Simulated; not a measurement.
Polarisabilities and homonuclear dispersion coefficients (atomic units). Method: non-relativistic Kohn-Sham, exchange-only LDA, spin-unpolarised, spherical densities, point nucleus; computed with a radial shooting solver on a logarithmic mesh with Libxc functionals. Response by self-consistent Sternheimer equations with the Hartree and adiabatic exchange-only LDA kernel. For heavy and open-shell atoms this level of theory can miss by tens of per cent. "Uncoupled" leaves out the induced potential. Quadrupole and octupole values are given only where no p, d or f shell is open. The Sternheimer factor gamma scales a distant field gradient at the nucleus by 1 - gamma.

| species | configuration | alpha1 (bohr^3) | alpha1, uncoupled | alpha2 (bohr^5) | alpha3 (bohr^7) | C6 | C8 | Sternheimer gamma | recommended alpha1 |
|---|---|---|---|---|---|---|---|---|---|
| Hs+ | [Rn] 5f14 6d5 7s2 | 56.23 | 122.3 | - | - | 621.0 | - | - | - |
| He | [He] | 1.765 | 1.946 | 4.088 | 23.07 | 2.027 | 24.80 | 0.438 | 1.38375 +/- 2e-05 |
| K | [Ar] 4s1 | 302.5 | 416.5 | 9217 | 442500 | 4089 | 710900 | -7.55 | 289.7 +/- 0.3 |
| F | [He] 2s2 2p5 | 4.535 | 5.313 | - | - | 12.44 | - | - | 3.74 +/- 0.08 |
| Ar | [Ar] | 12.76 | 19.16 | 69.68 | 844.5 | 76.04 | 2162 | -34.9 | 11.083 +/- 0.007 |
| Re | [Xe] 4f14 5d5 6s2 | 84.65 | 180.4 | - | - | 1054 | - | - | 62 +/- 3 |

Recommended values: Schwerdtfeger and Nagle, table of static dipole polarisabilities (2023 update), measured or computed.

Beside tabulated values, note that relativity, absent from the non-relativistic runs, is large for the heavy elements, and spin-unpolarised runs miss the spin-polarisation part of the exchange energy of open shells.

Run times: 6 timed runs behind this took 0.1 to 2.2 s of wall time each (median 0.54 s), on one thread (processor not recorded).
